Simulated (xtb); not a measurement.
Here is a job for xtb.
```
$ xtb coord --gfn 2 --chrg 1 --uhf 1 --json

# file coord
$coord
     -0.0000000000      -0.0000000000      -1.3606896049  c
      0.0000000000       0.0000000000       0.7746576979  n
      0.0000000000       0.0000000000       2.7415337246  h
$end
```

What does this run give for the total energy, partial charges in atom order?


The total energy is -4.8549 Eh. The partial charges in atom order comes out as C1 0.36, N2 0.19, H3 0.45.
